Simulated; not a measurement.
The numbers below are computed, except where a source is named.
Tc II, configuration [Ar] 3d10 4s2 4p5 4d5 5s1 4f1 (not the ground configuration). Level of theory: Dirac Kohn-Sham, SOGGA, spin-unpolarised, spherical densities, finite nucleus; open shells fill j = l - 1/2 first; Fermi nuclear charge, rms radius 4.4112 fm (a radial shooting solver on a logarithmic mesh with Libxc functionals).

Normalised radial functions P(r) = r R(r) (large component), r in bohr:

```
   r/bohr * 4d3/2, o 5p1/2 (the largest magnitude, 0.863, reaches the edge; | marks zero, & curves that meet)
 0.002206                             &
 0.003038                             &
  0.00415                             &
 0.005715                             &
 0.007871                             &
  0.01084                             &
  0.01493                             *o
  0.02056                             *o
  0.02808                             * o
  0.03867                             |* o
  0.05326                             |* o
  0.07335                             |  *o
    0.101                             |  o *
   0.1391                             |o       *
     0.19                          o  |           *
   0.2617                       o     |            *
   0.3604                        o    |         *
   0.4963                             *o
   0.6835                *            |       o
   0.9412     *                       |        o
    1.296  *                          | o
    1.771       *           o         |
    2.439          o     *            |
    3.358          o             *    |
    4.625                  o         *|
    6.369                         o   *
    8.771                            o*
    11.98                             &
     16.5                             &
    22.72                             &
```

4d3/2: eigenvalue -23.037 eV, 1 radial node at r = 0.500 bohr, <r> = 1.53 bohr, 90 % of the charge inside 2.38 bohr. 5p1/2 (empty): eigenvalue -11.003 eV, 3 radial nodes at r = 0.151, 0.482, 1.38 bohr, <r> = 3.27 bohr, 90 % of the charge inside 4.79 bohr.

Timing: the run behind this took 0.18 s (wall time) on one thread (processor not recorded).
